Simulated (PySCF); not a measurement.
Geometry:
```json
{"atom": "Sb1", "x (Å)": "0.050", "y (Å)": "-0.003", "z (Å)": "1.561"}
{"atom": "Si2", "x (Å)": "2.115", "y (Å)": "-0.014", "z (Å)": "0.017"}
{"atom": "H3", "x (Å)": "1.727", "y (Å)": "-0.011", "z (Å)": "-1.428"}
{"atom": "H4", "x (Å)": "2.934", "y (Å)": "-1.232", "z (Å)": "0.299"}
{"atom": "H5", "x (Å)": "2.941", "y (Å)": "1.199", "z (Å)": "0.301"}
{"atom": "Si6", "x (Å)": "-1.033", "y (Å)": "1.828", "z (Å)": "0.105"}
{"atom": "H7", "x (Å)": "-0.949", "y (Å)": "1.501", "z (Å)": "-1.352"}
{"atom": "H8", "x (Å)": "-0.331", "y (Å)": "3.125", "z (Å)": "0.353"}
{"atom": "H9", "x (Å)": "-2.470", "y (Å)": "1.975", "z (Å)": "0.489"}
{"atom": "Si10", "x (Å)": "-1.067", "y (Å)": "-1.829", "z (Å)": "0.123"}
{"atom": "H11", "x (Å)": "-0.850", "y (Å)": "-1.594", "z (Å)": "-1.338"}
{"atom": "H12", "x (Å)": "-2.537", "y (Å)": "-1.838", "z (Å)": "0.401"}
{"atom": "H13", "x (Å)": "-0.499", "y (Å)": "-3.161", "z (Å)": "0.492"}
```

Geometry: PBE0-D3(BJ)/def2-SVP; GIAO absolute shieldings from PySCF, gas phase, scalar relativity only through the core potential, averaged over equivalent atoms.

At PBE0/pcSseg-1 (def2-TZVP on Sb) (167 basis functions, 29 s wall time on 1 thread of an Arm Neoverse V1, shared host):
```json
{"atoms": "Si2/Si6/Si10", "σ (ppm)": "426.6"}
{"atoms": "H3/H4/H5/H7/H8/H9/H11/H12/H13", "σ (ppm)": "27.25"}
```

**Question.** What do these become at B3LYP/pcSseg-1 (def2-TZVP on Sb)?

**Answer.** 
| atoms | σ at B3LYP/pcSseg-1 (def2-TZVP on Sb) | change |
| --- | --- | --- |
| Si2/Si6/Si10 | 409.6 | -17.0 |
| H3/H4/H5/H7/H8/H9/H11/H12/H13 | 27.45 | +0.20 |

The largest change is at Si2/Si6/Si10 (silicon bonded to Sb, 3 H). Cost: 167 basis functions, 19 s wall time on 1 thread of an Arm Neoverse V1, shared host.

Sb is described by an effective core potential, so it has no shielding of its own here; spin–orbit effects on the atoms bonded to it, which can be large, are absent, and the values of these neighbours are rough.
